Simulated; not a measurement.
Coulomb parameter of the 5f shell of neutral nobelium in the model configuration [Rn] 5f12.5 6d1.5 7s2, as a second difference U = [E(n + 0.25) + E(n - 0.25) - 2 E(n)] / (0.25)^2 with all orbitals relaxed. "Bare": the charge of the atom changes with n. "Screened": the 6d shell takes up the change at fixed total charge, which measures U(5f,5f) + U(6d,6d) - 2 U(5f,6d). Method: Dirac Kohn-Sham, PBE, spin-unpolarised, spherical densities, point nucleus; open shells are shared between the two j in proportion to 2j + 1; computed with a radial shooting solver on a logarithmic mesh with Libxc functionals.

case                      configuration  E - E(n) (eV)
start             [Rn] 5f12.5 6d1.5 7s2          0.000
bare +0.25       [Rn] 5f12.75 6d1.5 7s2         -2.945
bare -0.25       [Rn] 5f12.25 6d1.5 7s2          3.661
screened +0.25  [Rn] 5f12.75 6d1.25 7s2         -2.689
screened -0.25  [Rn] 5f12.25 6d1.75 7s2          2.930

U(bare) = 11.449 eV, U(screened by 6d) = 3.849 eV, against the Slater integral F0(5f,5f) = 24.300 eV with frozen orbitals. The step up makes a negative ion, whose loosely bound charge lowers the bare value.

Time and hardware: 5 timed runs behind this took 0.2 to 0.23 s of wall time each (median 0.22 s), on one thread (processor not recorded).
